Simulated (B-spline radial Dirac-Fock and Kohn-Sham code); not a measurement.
M5 emission of Mt⁴⁺

System: the Mt⁴⁺ ion, configuration [Rn] 5f14 6d5 (predicted ground configuration).

Input file task.json (cfg lists n, l and occupation; rrms is the nuclear radius in fm):

```json
{"items": [{
  "Z": 109,
  "q": 4,
  "cfg": [[1, 0, 2], [2, 0, 2], [2, 1, 6], [3, 0, 2], [3, 1, 6], [3, 2, 10], [4, 0, 2], [4, 1, 6], [4, 2, 10], [4, 3, 14], [5, 0, 2], [5, 1, 6], [5, 2, 10], [5, 3, 14], [6, 0, 2], [6, 1, 6], [6, 2, 5]],
  "A": 277,
  "rrms": 6.0196,
  "do": ["binding", "quiet", "decay"],
  "holes": ["K", "L1", "L2", "L3", "M1", "M2", "M3", "M4", "M5", "N1", "N2", "N3", "N4", "N5", "N6", "N7"]
}]}
```

Run with: `python xray_run.py task.json out`

Model: independent-particle radiative and Coulomb Auger rates from relativistic LDA hole-state orbitals, with Dirac-Fock energies. Program: a radial B-spline solver.

| line | multipole | energy (eV) | width (meV) | share (%) |
| --- | --- | --- | --- | --- |
| Mζ1 (M5-N3) | E1 | 3865.4 | 11.8 | 2.37 |
| Mα2 (M5-N6) | E1 | 4823.8 | 20.4 | 4.08 |
| Mα1 (M5-N7) | E1 | 4853.5 | 399 | 80.0 |
| M5-O3 | E1 | 5312.2 | 3.10 | 0.621 |
| M5-O6 | E1 | 5675.2 | 3.09 | 0.619 |
| M5-O7 | E1 | 5680.1 | 60.9 | 12.2 |
| M5-P3 | E1 | 5684.8 | 0.587 | 0.118 |

The listed lines hold 100.0 % of the radiative rate. The radiative width is 0.499 eV in the length form and 0.501 eV in the velocity form; the two differ because the transition energies are not eigenvalue differences of the potential that gave the orbitals.

Values without a named source are computed, but for edge energies of neutral atoms, which are taken from tables.
